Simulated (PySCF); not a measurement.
diphosphane (H4P2), singlet, geometry from GFN2-xTB.

Here is a job for PySCF.
```python
from pyscf import gto, scf
from pyscf.prop import polarizability

mol = gto.M(
    atom='''
P    -0.95749764   -0.49162795   -0.02783059
P     0.95749764    0.49162795    0.02783059
H    -1.49803048    0.29857828    0.98717514
H    -1.46569209    0.34914249   -1.01862913
H     1.46569209   -0.34914249    1.01862913
H     1.49803048   -0.29857828   -0.98717514
''',
    basis='6-31g',
    verbose=4,
)

mf = scf.RHF(mol)
mf.kernel()
alpha = mf.Polarizability().polarizability()[2, 2]
print('alpha_zz =', alpha)
```

Predict the HOMO energy from HF/6-31G, polarisability (PySCF).

-9.23 eV

Predict the HOMO-LUMO gap from HF/6-31G, polarisability.

12.59 eV

Predict the Mulliken (on the basis functions themselves) charges in atom order from HF/6-31G, polarisability.

P1 0.08, P2 0.08, H3 -0.04, H4 -0.04, H5 -0.04, H6 -0.04

Give the polarisability along z at the level HF/6-31G, polarisability.

39.1 bohr³
